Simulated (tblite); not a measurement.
Species: C₇H₁₀N (doublet state).
Atom-mapped SMILES: `[H]/[C:1]=[CH:2]\[N:3]=[C:4]1/[CH2:5][CH2:6][C@@H:7]1[CH3:8]` (hydrogens: H9 on C1; H10 on C2; H11, H12 on C5; H13, H14 on C6; H15 on C7; H16, H17, H18 on C8)
Bond orders are those of one Lewis drawing.

Computed with GFN2-xTB (tblite), gas phase: L-BFGS steps from a force-field or distance-geometry start until the largest atomic force falls under 0.01 eV/Å.

Geometry at step 24:
```
atom  x, y, z in Å
C1      3.7161    0.6132   -0.3766
C2      2.5702    0.0117   -0.3933
N3      1.3057    0.6005   -0.1699
C4      0.2801   -0.0981    0.0179
C5     -0.1202   -1.5575    0.0284
C6     -1.5199   -1.0921   -0.4122
C7     -1.1663    0.3273    0.0834
C8     -1.5933    1.5635   -0.6928
H9      4.1881    1.5504   -0.2057
H10     2.5453   -1.0552   -0.6450
H11     0.4283   -2.2486   -0.6065
H12    -0.1093   -1.9319    1.0521
H13    -1.6269   -1.1439   -1.4960
H14    -2.3682   -1.5712    0.0673
H15    -1.4620    0.4162    1.1316
H16    -2.3868    2.0987   -0.1740
H17    -1.9544    1.2977   -1.6856
H18    -0.7353    2.2257   -0.7995
```

Question: Give the atomic forces at this geometry.

Answer: 
```tsv
atom	Fx (eV/Å)	Fy (eV/Å)	Fz (eV/Å)
C1	0.055	-0.002	0.035
C2	-0.067	-0.055	-0.072
N3	0.040	-0.032	0.049
C4	-0.015	0.062	-0.109
C5	0.138	0.019	0.057
C6	0.098	-0.081	0.074
C7	-0.030	0.063	-0.031
C8	-0.005	0.049	-0.038
H9	-0.109	-0.011	0.009
H10	-0.030	0.035	0.058
H11	-0.008	0.000	-0.103
H12	-0.035	-0.106	-0.018
H13	-0.046	0.070	0.090
H14	-0.054	-0.055	-0.009
H15	0.034	0.080	0.025
H16	0.028	-0.027	-0.055
H17	0.081	-0.001	0.042
H18	-0.073	-0.006	-0.002
```

The largest, 0.15 eV/Å, acts on C5 (C6 within 3 % of it); the rms over all components is 0.058 eV/Å. The forces sum to zero within rounding, as they must for an isolated molecule in no field.

Question: Give the force on C5 in Eh/bohr and in nN.

Answer: 0.151 eV/Å ÷ 51.422 = 0.00293 Eh/bohr, and 0.151 eV/Å × 1.602 = 0.24 nN.

Question: How far is this geometry from the end of the optimisation?

Answer: 0.138 eV above it, and 0.434 Å rms away after alignment. The bonds farthest from their final lengths, with half the difference of the two atoms' forces along the bond (positive lengthens):

```csv
bond,now (Å),final (Å),force along bond (eV/Å)
C2–H10,1.096,1.093,-0.06
C5–H11,1.087,1.090,+0.02
C6–H13,1.090,1.088,0.00
C8–H18,1.089,1.087,-0.05
C1=C2,1.294,1.296,+0.07
C6–H14,1.086,1.088,+0.04
```

The angle farthest from its final value is C6–C7–H15, 108.7° against 113.5°.

What follows is the cost of the whole relaxation. Hardware: an AMD EPYC with one thread, shared host with 64 logical CPUs at a one-minute load of 4.8. Cost: 1.1 s of wall time.
